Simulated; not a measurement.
C₃H₇BSSi (`C#CSB[SiH2]C`). Charge 0, multiplicity 1.

Z-matrix (Å, degrees):
```
B
Si 1 2.017
C 1 1.785 2 119.5
C 1 1.794 2 107.3 3 -42.7
S 1 2.008 2 110.6 3 55.4
H 1 1.195 2 126.0 3 -172.3
C 2 1.878 1 112.7 3 -9.0
H 2 1.493 1 110.0 3 -131.5
H 2 1.495 1 109.2 3 112.3
H 4 1.068 1 132.1 2 -68.3
H 7 1.092 2 110.9 1 -60.6
H 7 1.092 2 110.6 1 179.4
H 7 1.092 2 111.0 1 59.5
```

(1) List the harmonic frequencies (cm⁻¹, unscaled) at PBE0-D4/def2-TZVP. (Best estimate.)

(2) Is this a minimum?

(3) Give the ideal-gas thermochemistry at 298.15 K and 1 bar (rigid rotor, harmonic oscillator; point group C1, symmetry number 1).

(4) And at 400, 500, 600, 800 and 1000 K?

(5) Rotational constants (cm⁻¹)?

Answers

(1) Computed: 49, 114, 128, 155, 256, 348, 387, 446, 478, 521, 559, 637, 678, 725, 744, 802, 878, 886, 901, 921, 949, 1022, 1272, 1451, 1453, 1924, 2176, 2186, 2617, 3054, 3138, 3141, 3415.

(2) Yes, all 33 modes are real.

(3) Zero-point energy 229.8 kJ/mol; H(298) − E = 254.9 kJ/mol; entropy 379.0 J/(mol·K), of which translation 167.9, rotation 117.0, vibration 94.0; G(298) − E = 141.9 kJ/mol. Modes under 100 cm⁻¹ are hindered rotations or soft bends, so the harmonic entropy is rough.

(4) 
```csv
T (K),H − E (kJ/mol),S (J/mol/K),G − E (kJ/mol)
400,270.3,423.3,101.0
500,287.9,462.4,56.7
600,307.3,497.8,8.6
800,350.3,559.5,-97.3
1000,397.5,612.1,-214.5
```

(5) 0.1223, 0.05491, 0.05021.

Wall times of runs on this molecule (13 atoms): PBE0-D4/def2-TZVP relaxation, 74 s; PBE0-D4/def2-TZVP vibrational analysis, 4.9 min. They ran on 4 threads of Intel Xeon Platinum 8259CL (where recorded). Some hosts were shared, so the times are rough. The program was a development build.
